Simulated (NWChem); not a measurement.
```tsv
	SMILES	formula	geometry optimised at
A	[F][Mg][F]	MgF2	PBE0/def2-SVP
B	[BeH][NH2]	BeNH3	B3LYP/6-31G* (spherical d)
C	N[SeH]	NH3Se	B3LYP/6-31G* (spherical d)
D	[F][Mg][Cl]	MgClF	PBE0/def2-SVP
```

### Question
Rank by static isotropic polarisability, lowest first, as NWChem gives it at PBE/def2-SVPD.

### Answer
A (20.2 bohr³), B (29.2 bohr³), D (35.9 bohr³), C (41.2 bohr³)
